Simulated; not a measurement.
One start relaxed at several levels (unnamed code in def2-TZVP with def2 ECPs; correlated levels with the program's default frozen cores; the program runs unrestricted): diantimony, multiplicity 5.

```xyz
2

Sb     1.2835    -0.0211    -0.0033
Sb    -1.2835     0.0211     0.0033
```
Charge 0, spin multiplicity 5.

MP2 started from a stationary point reached with r2SCANh/def2-TZVP with def2 ECPs; CCSD(T) started from a stationary point reached with r2SCANh/def2-TZVP with def2 ECPs. Bonds are judged by distance (1.2 times the sum of covalent radii, 1.32 for bridging hydrogen, 1.5 where pieces are held stiffly; atoms across a flat four-ring of two O, N, S or halogen bridges, and doubly bridged s-block atoms, are not joined).

The multiplicity alone is fixed; the levels may sit in different spatial states.

| level | first stationary point | lowering from it (kcal/mol) | final structure | point group | Sb–Sb bonds (Å) | lowest mode (cm⁻¹) | rough cost (core-s, shared machine) |
|---|---|---|---|---|---|---|---|
| r2SCANh | minimum | 0.0 | same bonds | D∞h | 2.936 | 165 | 50 |
| CAM-B3LYP | minimum | 0.0 | same bonds | D∞h | 2.927 | 169 | 50 |
| MP2 | minimum | 0.0 | same bonds | D∞h | 2.906 | 172 | 70 (from a pre-relaxed start) |
| CCSD(T) | minimum | 0.0 | same bonds | D∞h | … | … | 4000 (from a pre-relaxed start) |

**Question.** Estimate the withheld CCSD(T) entries.

**Answer.** 
- CCSD(T), Sb–Sb bonds (Å): 2.952
- CCSD(T), lowest mode (cm⁻¹): 157

Spin–orbit coupling is left out, which matters for heavy atoms.
r2SCANh: At this level the state lies 37.0 kcal/mol above the end found at multiplicity 1.
r2SCANh, CAM-B3LYP: At the end point <S²> = 6.01.
CAM-B3LYP: At this level the state lies 38.5 kcal/mol above the end found at multiplicity 1.
MP2: At this level the state lies 53.1 kcal/mol above the end found at multiplicity 1.
MP2, CCSD(T): At the end point <S²> of the reference = 6.04.
CCSD(T): At this level the state lies 45.1 kcal/mol above the end found at multiplicity 1.
CCSD(T): Frozen orbitals beyond the core potentials: 8.
